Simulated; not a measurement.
Task: Successive ionisation energies (eV) of one element, from differences of total energies of ions in their ground configurations, starting at charge 44: 2376.3, 2442.8, 2509.5, 2576.4, 2661.3, 2730.4, 2799.9, 2869.6, 2939.6, 3207.9, 3274.2, 3339.7, 3424.6, 3492.1, 3558.8, 3734.0, 3806.9, 6792.9, 6951.7, 7111.3, 7271.5, 7432.1. Method: non-relativistic Kohn-Sham, PBE, spin-polarised, spherical densities, point nucleus; open shells are filled with parallel spins first (spin-orbit coupling, left out, can overturn this in heavy ions); relativity is left out, which matters for an element this heavy; computed with a radial shooting solver on a logarithmic mesh with Libxc functionals. Which element is it?

Result: Actinium (Z = 89). The first species listed is Ac44+ in [Kr] 4d9, the last Ac65+ in [Ar] 3d6.

Cost: 23 timed runs behind this took 0.09 to 0.13 s of wall time each (median 0.11 s), on one thread (processor not recorded).
